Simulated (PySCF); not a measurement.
## Computed properties of C4H6BFO, SMILES O=C1CCCB1F

C₄H₆BFO, SMILES O=C1CCCB1F. Coordinates come from a B3LYP-D3(BJ)/def2-SVP optimisation. This is a generated structure with no PubChem entry under its InChIKey; it may be hypothetical. The values are those of a single conformer. All values are computed for the isolated molecule unless a solvent is named; none is compared with measurement here.

**Structure.** All 33 harmonic modes at B3LYP-D3(BJ)/def2-SVP (PySCF) are real, so it is a minimum. With heavy atoms numbered as in [O:1]=[C:2]1[CH2:3][CH2:4][CH2:5][B:6]1[F:7], the shortest bond between them is O1–C2 at 1.213 Å and the longest C2–B6 at 1.623 Å.

**Vibrations.** The strongest infrared lines (harmonic, unscaled, degenerate partners summed) lie at 1460 cm⁻¹ (231 km/mol, B 65 %, F 16 %, C 10 %, H 9 %), 1820 cm⁻¹ (126 km/mol, C 63 %, O 37 %), 992 cm⁻¹ (70 km/mol, C 42 %, B 28 %, H 24 %). The softest mode is at 84 cm⁻¹ and the zero-point energy is 61.8 kcal/mol.

**Electronic structure.** ωB97X/def2-TZVP (PySCF) places the frontier levels at -9.16 and -0.05 eV, a gap of 9.11 eV, and gives a dipole moment of 3.75 D and a mean polarisability of 57.8 bohr³. PBE/def2-TZVP (PySCF) at the same geometry gives -5.22 and -3.36 eV, so its gap is 7.25 eV narrower. An orbital gap is neither the optical nor the fundamental gap.

**Excitations.** TDA-PBE0/def2-SVPD (PySCF) has S1 at 2.46 eV (504 nm, f = 0.000, dark); the most intense of the 10 singlets computed lies at 6.26 eV (f = 0.05). T1 (TDA) is at 1.77 eV, 0.69 eV under S1. TDA-PBE/def2-SVPD (PySCF) puts S1 at 2.10 eV.

**NMR.** GIAO shifts at B3LYP/pcSseg-1 (PySCF) (non-relativistic, atoms alike by connectivity averaged): ¹³C from 23.6 to 251.0 ppm against TMS; ¹H from 1.6 to 2.5 ppm against TMS; ¹⁹F at -49.4 ppm against CFCl3; ¹¹B at 40.3 ppm against BF3.
